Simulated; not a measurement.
Species: Fm V. Configuration: [Rn] 5f10 (the NIST ground configuration).

Calculated with a radial shooting solver on a logarithmic mesh with Libxc functionals: scalar-relativistic Kohn-Sham, TASK exchange with Perdew-Wang LDA correlation, spin-polarised, spherical densities, finite nucleus; open shells are filled with parallel spins first (spin-orbit coupling, left out, can overturn this in heavy ions); meta-GGA in the generalised Kohn-Sham scheme; Fermi nuclear charge, rms radius 5.89 fm (estimated from 0.836 A^(1/3) + 0.57 fm).

Energy parts (hartree):
| part | energy |
|---|---|
| total | -34691.5536 |
| kinetic | 42390.6719 |
| electron-nucleus | -89132.6664 |
| Hartree | 12595.2351 |
| exchange-correlation | -544.7943 |

Orbitals (lengths in bohr, moments of r in powers of bohr; r(90%) holds 90 % of the orbital's charge):
| orbital | occ. | eigenvalue (hartree) | <r> | r(90%) | <r^4> |
|---|---|---|---|---|---|
| 1s down | 1 | -5247.042 | 0.01200 | 0.0225 | 1.241e-07 |
| 1s up | 1 | -5247.042 | 0.01200 | 0.0225 | 1.241e-07 |
| 2s up | 1 | -1017.182 | 0.05034 | 0.0790 | 0.00001627 |
| 2s down | 1 | -1017.182 | 0.05033 | 0.0790 | 0.00001627 |
| 2p up | 3 | -818.0336 | 0.04813 | 0.0789 | 0.00001629 |
| 2p down | 3 | -818.0327 | 0.04813 | 0.0789 | 0.00001629 |
| 3s up | 1 | -265.5433 | 0.1302 | 0.192 | 0.0005726 |
| 3s down | 1 | -265.5102 | 0.1302 | 0.192 | 0.0005725 |
| 3p up | 3 | -211.1889 | 0.1364 | 0.204 | 0.0007335 |
| 3p down | 3 | -211.1532 | 0.1364 | 0.204 | 0.0007334 |
| 3d up | 5 | -169.8171 | 0.1247 | 0.193 | 0.0005745 |
| 3d down | 5 | -169.7883 | 0.1247 | 0.193 | 0.0005743 |
| 4s up | 1 | -72.47952 | 0.2796 | 0.400 | 0.01110 |
| 4s down | 1 | -72.45945 | 0.2796 | 0.400 | 0.01111 |
| 4p up | 3 | -54.72126 | 0.3048 | 0.440 | 0.01616 |
| 4p down | 3 | -54.70531 | 0.3048 | 0.440 | 0.01616 |
| 4d up | 5 | -38.89643 | 0.3150 | 0.465 | 0.01987 |
| 4d down | 5 | -38.87753 | 0.3150 | 0.465 | 0.01984 |
| 4f up | 7 | -22.87605 | 0.3048 | 0.468 | 0.02019 |
| 4f down | 7 | -22.84293 | 0.3047 | 0.467 | 0.02013 |
| 5s up | 1 | -18.18327 | 0.5686 | 0.801 | 0.1827 |
| 5s down | 1 | -18.09690 | 0.5676 | 0.800 | 0.1816 |
| 5p up | 3 | -12.47383 | 0.6447 | 0.916 | 0.3100 |
| 5p down | 3 | -12.35909 | 0.6435 | 0.914 | 0.3083 |
| 5d up | 5 | -7.01014 | 0.7424 | 1.08 | 0.5883 |
| 5d down | 5 | -6.87141 | 0.7414 | 1.08 | 0.5886 |
| 6s up | 1 | -4.04602 | 1.223 | 1.73 | 3.950 |
| 6s down | 1 | -3.93444 | 1.235 | 1.75 | 4.137 |
| 6p up | 3 | -2.58749 | 1.481 | 2.11 | 8.611 |
| 6p down | 3 | -2.50960 | 1.503 | 2.14 | 9.168 |
| 5f up | 7 | -1.95728 | 1.009 | 1.57 | 2.680 |
| 5f down | 3 | -1.81269 | 1.024 | 1.60 | 2.948 |

The highest occupied level is 5f down at -49.326 eV. Spin moment in Bohr magnetons: 4. The density falls to 0.001 e/bohr^3 at r = 3.11 bohr. Summed over all electrons, <r^2> = 44.10 bohr^2, which gives a Langevin (diamagnetic) susceptibility term of -34.9 x 10^-6 cm^3/mol. The spin density at the nucleus is -14.6 e/bohr^3 (1s 0.1, 2s -3.8, 3s -34.0, 4s 34.6, 5s -103.5, 6s 91.9). The electron density at the nucleus is 1.377e+07 e/bohr^3 (large components only).

Empty levels of this run are not shown, since the potential may be unsettled where no density lies.

The calculation behind this took 0.27 s (wall time) on one thread (processor not recorded).
